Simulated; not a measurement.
Reactions of `[NH2][GeH2][S]CF`.

Isolated molecules relaxed with PBE0-D4/def2-TZVP; ΔE leaves out vibrations. CCSD(T)/CBS is the MP2 limit (def2-TZVPP, def2-QZVPP) plus CCSD(T) − MP2 in def2-TZVPP, frozen cores. This one scheme is used for every species, atoms too. Functionals use def2-TZVPP. B3LYP here is the variant with VWN-RPA as its local correlation; programs differ in this. Open shells (•) are unrestricted, without spin–orbit coupling. Spin–orbit coupling would lower the free atoms: a little for C, F, S; clearly for Ge. For Ge outer-core shells are correlated without core-valence functions, so the limit isn't a true one: a few kJ/mol of doubt a bond, and 10 to 20 or more in all where bonds break to atoms. Scalar relativity is left out up to krypton. One conformer a species, not always the lowest.

```csv
reaction,r2SCAN-D4 (kcal/mol),PBE-D4 (kcal/mol),B3LYP-D4 (kcal/mol),CCSD(T)/CBS(def2) (kcal/mol)
`[NH2][GeH2][S]CF` + `N[SiH](O)Cl` → `[NH2][GeH2][O][SiH](N)Cl` + `FCS`,-0.3,1.3,-1.5,-1.0
`[NH2][GeH2][S]CF` → `N[CH2][GeH]([F])[SH]`,-21.1,-20.3,-21.4,-22.6
`[NH2][GeH2][S]CF` → `C[S][GeH]([NH2])[F]`,-35.8,-33.5,-35.5,-37.1
`[NH2][GeH2][S]CF` + `[NH2][GeH2][NH2]` → `[NH2][GeH2][NH][GeH2][NH2]` + `FCS`,9.0,9.6,7.9,7.0
`[NH2][GeH2][S]CF` + NH₃ → `[NH2][GeH2][NH2]` + `FCS`,12.5,13.5,12.2,11.5
`[NH2][GeH2][S]CF` + `O[SiH3]` → `[NH2][GeH2][OH]` + `FCS[SiH3]`,13.8,13.1,14.5,13.8
`[NH2][GeH2][S]CF` → C• + F• + Ge• + 6 H• + N• + S•,862.7,879.8,859.7,863.8
`[NH2][GeH2][S]CF` → `[CH3][Ge]([NH2])([F])[SH]`,-48.7,-45.3,-47.7,-50.6
`[NH2][GeH2][S]CF` + HCl → `[NH2][GeH2][Cl]` + `FCS`,-7.4,-6.4,-7.6,-6.9
`[NH2][GeH2][S]CF` + `N[SiH2]SS` → `N[SiH2][S][GeH2][NH2]` + `FCSS`,-4.9,-4.4,-4.4,-4.3
```

Largest T1 diagnostic: 0.012, for `FCSS`.

Wall-clock times of runs on species here (2 to 14 atoms): PBE-D4/def2-TZVPP single point (18 runs), 0.25 to 9.5 s each on 2 threads, plus one NVIDIA H100 GPU for 3 of the runs; PBE0-D4/def2-TZVP vibrational analysis (11 runs), 1.5 s to 2.7 min each on 2 threads. They ran on various AMD EPYC and Arm Neoverse processors (where recorded). Some hosts and some GPUs were shared with other jobs. The program was a development build.
